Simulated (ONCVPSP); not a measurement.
Fr ONCV: all-electron and pseudo phase curves

```json
{"Element": "Fr", "Generator": "ONCVPSP 4.0.1", "Type": "optimised norm-conserving Vanderbilt (ONCV)", "Functional": "LDA (Perdew-Zunger)", "Relativity": "scalar-relativistic", "Frozen core": "[Xe] 4f14 5d10", "Valence charge": "9", "Reference configuration": "6s2 6p6 7s1", "Partial waves": "6s+7s: rc 2.65 bohr, ncon 4, nbas 8, qcut 4.9 1/bohr, 2 projectors; 6p: rc 2.95 bohr, ncon 3, nbas 6, qcut 5.7 1/bohr, 1 projector; d scattering state at 0.28 Ha: rc 2.90 bohr, ncon 4, nbas 8, qcut 3 1/bohr, 1 projector", "Local potential": "polynomial inside 2.30 bohr (lpopt 5, dvloc0 6 Ha)", "Core correction": "Teter function fitted to the true core (icmod 2), fcfact 0.7"}
```

In the d channel the program set the typed energies aside and used 0.050 Ha.

The phase is arctan(r·R′/R) of the radial function R(r), unwrapped; energies in Ha, scanned from -3 to 5 Ha. A pole is an energy at which the radial function vanishes at the test radius. The pseudo phase is shifted by a multiple of π to meet the all-electron one at the reference energy, and phase errors are pseudo minus all-electron; the curves can meet again beyond the range given. Levels narrower than the energy grid can be missing from the lists of poles.

Task: For each channel, where are the poles, and over which energies does the pseudopotential scatter like the atom?

Result:

| channel | radius (bohr) | reference energy (Ha) | poles, all-electron | poles, pseudo | unbroken range about the reference energy with phases within 0.05 rad | phase error 1 Ha above the reference energy (rad) |
| --- | --- | --- | --- | --- | --- | --- |
| s | 2.70 | -0.09 | -0.83, 2.95 | -0.83, 2.90, 4.71 | below 3.9 | -0.001 |
| p | 3.00 | -0.45 | -0.16, 2.87 | -0.16, 2.85 | below 4.4 | -0.004 |
| d | 2.95 | 0.05 | -2.11, 1.00, 4.44 | 0.91, 3.50 | -2.1 to 1.2 | -0.035 |

Note: no bound ghost flagged; GHOST(+) flagged for s at 124.8 eV.

Phases in the s channel:

```
E (Ha)  all-electron  pseudo
 -2.98         1.356   1.356
 -2.54         1.320   1.320
 -2.10         1.256   1.256
 -1.66         1.078   1.078
 -1.22        -0.688  -0.688
 -0.78        -1.604  -1.604
 -0.34        -1.789  -1.789
  0.10        -2.008  -2.008
  0.54        -2.701  -2.701
  0.98        -4.052  -4.053
  1.42        -4.438  -4.439
  1.86        -4.572  -4.573
  2.30        -4.644  -4.645
  2.74        -4.693  -4.696
  3.18        -4.734  -4.740
  3.62        -4.775  -4.793
  4.06        -4.826  -4.920
  4.50        -4.909  -7.696
  4.94        -5.117  -7.929
```

The ONCVPSP run behind this took 5.8 s on one thread (processor not recorded).
